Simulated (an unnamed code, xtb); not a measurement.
Stretching the Si1–H2 bond in H3NSi (SMILES N[SiH]) (multiplicity 1 held, fragments rigid). Energies count from the point at 1.530 Å.
Geometry at that point (charge 0, multiplicity 1):
```xyz
5

Si    -0.24475     0.39104     0.51000
H     -0.58600     1.47386    -0.51531
N      0.39778    -0.68955    -0.65445
H      0.46314    -0.52839    -1.64843
H      0.76485    -1.59314    -0.39510
```

Restricted levels (R-, RO-) in cc, def2 and unpolarised 6-31G sets keep to the state of the molecule at rest. Unrestricted levels (U-) break spin symmetry where that is lower. Levels need not reach the same state.

Frozen-core correlation.

The values were computed with the unnamed code; xtb for the GFN methods. Each number belongs to the level named beside it. The GFN methods have no spin term and hold the electronic entropy of 300 K.

Question: One of these levels gives 213.2 kJ/mol for the energy at R = 4.895 Å. Which one is it?
A. R-CCSD(T)/cc-pV(T+d)Z
B. U-HF/cc-pV(T+d)Z
C. GFN2-xTB
D. R-PBE/cc-pV(T+d)Z

Answer: A, R-CCSD(T)/cc-pV(T+d)Z. The others give 312.1 (GFN2-xTB), 244.4 (U-HF/cc-pV(T+d)Z), 400.2 (R-PBE/cc-pV(T+d)Z). At this distance restricted CCSD(T) has turned over and lies far below unrestricted CCSD(T) in the same basis: its 213.2 kJ/mol is a failure of the method on a closed-shell reference, not the true energy of breaking the bond.

Doubts at one or more of the structures used: a spin-contaminated determinant (U-HF/cc-pV(T+d)Z); a restricted determinant that unrestricted orbitals would lower (R-PBE/cc-pV(T+d)Z, R-CCSD(T)/cc-pV(T+d)Z); other coupled-cluster roots lie near (R-CCSD(T)/cc-pV(T+d)Z); T1 above 0.05 (R-CCSD(T)/cc-pV(T+d)Z).
